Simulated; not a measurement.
Species: In II. Configuration: [Kr] 4d9.75 5s2 5d0.25 (fractional occupations, a model configuration).

Method: scalar-relativistic Kohn-Sham, r2SCAN, spin-polarised, spherical densities, finite nucleus; open shells are filled with parallel spins first (spin-orbit coupling, left out, can overturn this in heavy ions); meta-GGA in the generalised Kohn-Sham scheme; Fermi nuclear charge, rms radius 4.6156 fm; computed with a radial shooting solver on a logarithmic mesh with Libxc functionals.

Energy parts (eV):
part                       energy
total                 -160053.999
kinetic                166826.745
electron-nucleus      -386504.359
Hartree                 63970.425
exchange-correlation    -4346.810

Orbitals (lengths in bohr, moments of r in powers of bohr; <r^-3> diverges for s and p1/2; r(90%) holds 90 % of the orbital's charge):
orbital	occ.	eigenvalue (eV)	<1/r>	<r>	r(90%)	<r^-3>
1s down	1	-27816.46	51.85	0.02972	0.0534	-
1s up	1	-27816.46	51.85	0.02972	0.0534	-
2s up	1	-4188.995	11.83	0.1285	0.199	-
2s down	1	-4188.908	11.83	0.1285	0.199	-
2p up	3	-3757.961	11.38	0.1122	0.183	4374
2p down	3	-3757.896	11.38	0.1122	0.183	4374
3s up	1	-809.5190	4.195	0.3478	0.511	-
3s down	1	-809.4994	4.195	0.3478	0.511	-
3p up	3	-667.3061	3.989	0.3466	0.521	803.9
3p down	3	-667.2767	3.989	0.3466	0.521	803.8
3d up	5	-447.0135	3.753	0.3243	0.511	109.9
3d down	5	-446.9491	3.753	0.3243	0.511	109.8
4s up	1	-133.3686	1.625	0.8497	1.23	-
4s down	1	-133.0940	1.625	0.8496	1.23	-
4p up	3	-90.8110	1.472	0.9220	1.36	138.3
4p down	3	-90.5306	1.472	0.9220	1.36	138.3
4d up	5	-29.3257	1.149	1.164	1.82	12.53
4d down	4.75	-29.0540	1.149	1.165	1.82	12.53
5s down	1	-16.4780	0.5272	2.431	3.57	-
5s up	1	-16.4763	0.5289	2.428	3.57	-
5p up	0	-9.3498	0.4119	3.085	4.64	9.978
5p down	0	-9.0510	0.4328	2.902	4.25	11.10
6s up	0	-4.2917	0.1878	6.634	9.45	-
5d up	0.25	-3.1056	0.1907	6.439	9.73	0.2292

The highest occupied level is 5d up at -3.106 eV. The configuration is held as typed, so some empty levels lie below it. Summed over all electrons, <r^2> = 51.03 bohr^2, which gives a Langevin (diamagnetic) susceptibility term of -40.4 x 10^-6 cm^3/mol. The density falls to 0.001 e/bohr^3 at r = 4.02 bohr. The electron density at the nucleus is 1.795e+05 e/bohr^3 (large components only). Spin moment in Bohr magnetons: 0.5.

Time and hardware: the calculation behind this took 0.24 s of wall time on one thread (processor not recorded).
